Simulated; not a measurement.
A nudged elastic band was laid between two geometries of CH3PSSe (7 atoms, charge 0, multiplicity 1).

Computed with RKS BHLYP-D4/def2-SVP.

| Property | Result |
| --- | --- |
| movable images | 7 |
| climbing image | yes |
| spring | 5.0 eV/Å² |
| optimiser | quadratic models (default) |
| start path | through a guess of the saddle point |
| force threshold | 0.05 eV/Å |
| iteration limit | 60 |
| end points | relaxed |

Initial state:

```xyz
7
Properties=species:S:1:pos:R:3
P -0.333 1.508 -0.145
S -0.688 -0.536 0.422
C 0.781 -1.273 -0.107
Se 1.139 -2.980 0.067
H -1.575 1.716 -0.790
H -0.754 2.086 1.076
H 1.493 -0.588 -0.569
```

Final state:

```xyz
7
Properties=species:S:1:pos:R:3
P -0.019 1.968 -0.346
S -0.708 0.080 0.360
C 0.616 -1.044 0.033
Se 0.601 -2.346 -1.120
H -1.567 -0.474 -0.530
H -0.343 2.518 0.922
H 1.481 -0.769 0.635
```

(1) Which bonds break or form, and what moves?

(2) What energy profile does the band end with?

(3) What is the geometry of the highest image?

## Answers

(1) Bonds broken: P1–H5. Bonds formed: S2–H5.

(2) It converged. The highest image is number 6 of 0 to 8, 281.8 kJ/mol above the first end and 77.1 kJ/mol above the last; the last end lies 204.7 kJ/mol above the first. Neighbouring images differ by up to 1.3 eV, so the band resolves the path poorly. A vibrational analysis at the climbing image gives one clearly imaginary mode, 984i cm⁻¹: a first-order saddle point. The orbitals stay closed-shell, which can raise the energy where a bond breaks towards radicals; this wasn't checked here.

```json
{"image": "0", "path coordinate (Å)": "0.00", "energy (kJ/mol)": "0.0", "P1–H5 (Å)": "1.41", "S2–H5 (Å)": "2.71"}
{"image": "1", "path coordinate (Å)": "0.52", "energy (kJ/mol)": "3.5", "P1–H5 (Å)": "1.42", "S2–H5 (Å)": "2.70"}
{"image": "2", "path coordinate (Å)": "1.03", "energy (kJ/mol)": "14.4", "P1–H5 (Å)": "1.42", "S2–H5 (Å)": "2.68"}
{"image": "3", "path coordinate (Å)": "1.55", "energy (kJ/mol)": "30.1", "P1–H5 (Å)": "1.41", "S2–H5 (Å)": "2.64"}
{"image": "4", "path coordinate (Å)": "2.07", "energy (kJ/mol)": "64.8", "P1–H5 (Å)": "1.41", "S2–H5 (Å)": "2.38"}
{"image": "5", "path coordinate (Å)": "2.59", "energy (kJ/mol)": "186.7", "P1–H5 (Å)": "1.51", "S2–H5 (Å)": "1.86"}
{"image": "6", "path coordinate (Å)": "3.11", "energy (kJ/mol)": "281.8", "P1–H5 (Å)": "1.97", "S2–H5 (Å)": "1.41"}
{"image": "7", "path coordinate (Å)": "3.58", "energy (kJ/mol)": "242.8", "P1–H5 (Å)": "2.46", "S2–H5 (Å)": "1.33"}
{"image": "8", "path coordinate (Å)": "4.05", "energy (kJ/mol)": "204.7", "P1–H5 (Å)": "2.90", "S2–H5 (Å)": "1.36"}
```

(3) 
```xyz
7
Properties=species:S:1:pos:R:3:forces:R:3
P -0.260 1.687 -0.421 0.00 0.00 0.00
S -0.646 -0.251 0.766 0.00 0.00 0.00
C 0.698 -1.089 -0.003 0.00 0.00 0.00
Se 0.576 -2.448 -1.087 0.00 0.00 0.00
H -1.481 0.149 -0.298 0.00 0.00 0.00
H -0.469 2.499 0.727 0.00 0.00 0.00
H 1.642 -0.615 0.271 0.00 0.00 0.00
```

The run took 13 min on 2 threads of Arm Neoverse V2, on a shared host, peak memory 0.24 GiB.
